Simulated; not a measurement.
Correlation energies from several functionals, in hartree. Species: Zn2+ [Ar] 3d10; Be+ [He] 2s1; Cu+ [Ar] 3d10; Ce4+ [Xe]; Be [He] 2s2. Method: non-relativistic Kohn-Sham, PBE, spin-polarised, spherical densities, point nucleus; computed with a radial shooting solver on a logarithmic mesh with Libxc functionals. Every spin shell is full or empty, so the densities are truly spherical. Functionals are evaluated on that one density, not self-consistently.

functional     Zn2+        Be+      Cu+     Ce4+         Be
PW92        -2.5728   -0.17273  -2.5138  -5.4023   -0.22437
VWN5        -2.5852   -0.17356  -2.5258  -5.4252   -0.22511
PZ          -2.5683   -0.17194  -2.5092  -5.4033   -0.22410
Chachiyo    -2.5341   -0.16931  -2.4748  -5.3361   -0.21918
PBEsol      -1.5542  -0.068684  -1.5187  -3.4160   -0.10441
LYP         -1.3725  -0.061587  -1.3502  -2.8308  -0.095138
P86         -1.5376  -0.054681  -1.5020  -3.4331  -0.093238
PW91        -1.4766  -0.061942  -1.4399  -3.2713  -0.094175
TPSS        -1.3623  -0.052096  -1.3293  -3.0262  -0.086894
revTPSS     -1.3821  -0.054998  -1.3502  -3.0583  -0.092460
SCAN        -1.3645  -0.050338  -1.3407  -3.0152  -0.083414
r2SCAN      -1.3716  -0.050405  -1.3474  -3.0349  -0.083600
B95         -1.6308  -0.062141  -1.5851  -3.7475  -0.092817
Tao-Mo      -1.2967  -0.037114  -1.2637  -2.9290  -0.064375

Cost: 5 timed runs behind this took 0.07 to 0.19 s of wall time each (median 0.14 s), on one thread (processor not recorded).
